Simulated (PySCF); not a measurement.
Intended: C6H15In (SMILES C[CH2][In]([CH2]C)[CH2]C), singlet, geometry from GFN2-xTB (such geometries of metal compounds can be far from the true shape) (all electrons, no relativity), PySCF with HF/STO-3G.

Input for PySCF:
```python
from pyscf import gto, scf

mol = gto.Mole()
mol.atom = '''
    In    0.076498   -0.222003    0.006935
    C     2.026727    0.157712   -1.135453
    C     2.361422    1.632523   -1.310681
    H     1.940668   -0.330837   -2.110567
    H     2.823570   -0.352094   -0.585294
    H     2.459952    2.125754   -0.342278
    H     1.580502    2.143040   -1.875223
    H     3.303963    1.759103   -1.849812
    C    -0.388337   -2.354361    0.698395
    C    -1.788722   -2.447163    1.289828
    H     0.358674   -2.650318    1.440403
    H    -0.286411   -3.031199   -0.154541
    H    -2.541258   -2.182195    0.544914
    H    -1.896925   -1.765122    2.135380
    H    -2.004192   -3.458981    1.642365
    C    -1.456862    1.394547    0.517766
    C    -1.145819    2.752423   -0.095090
    H    -1.503813    1.471069    1.607941
    H    -2.431155    1.035255    0.174024
    H    -1.109383    2.687111   -1.183689
    H    -0.183334    3.125902    0.256481
    H    -1.909693    3.487589    0.171479
'''
mol.basis = 'stoo-3g'
mol.charge = 0
mol.spin = 0
mol.verbose = 4
mol.build()

mf = scf.RHF(mol)
mf.kernel()
mf.analyze()
```

What the program printed (banner, timings and long lists left out):

```
Traceback (most recent call last):
  File "site-packages/pyscf/gto/basis/__init__.py", line 695, in load
  File "site-packages/basis_set_exchange/api.py", line 213, in get_basis
  File "site-packages/basis_set_exchange/api.py", line 84, in _get_basis_metadata
KeyError: 'Basis set stoo-3g does not exist'

During handling of the above exception, another exception occurred:

Traceback (most recent call last):
  File "input.py", line 32, in <module>
  File "site-packages/pyscf/gto/mole.py", line 2563, in build
  File "site-packages/pyscf/gto/mole.py", line 458, in format_basis
  File "site-packages/pyscf/gto/mole.py", line 493, in converter
  File "site-packages/pyscf/gto/mole.py", line 486, in load
  File "site-packages/pyscf/gto/basis/__init__.py", line 698, in load
pyscf.lib.exceptions.BasisNotFoundError: stoo-3g
```

Find the mistake and give the fix.

The basis name is misspelt as stoo-3g. The program stops before any SCF cycle: `pyscf.lib.exceptions.BasisNotFoundError: stoo-3g`. Mend: type STO-3G.
```diff
 '''
-mol.basis = 'stoo-3g'
+mol.basis = 'sto-3g'
 mol.charge = 0
```
The mended run converges to -5916.06266 Eh.
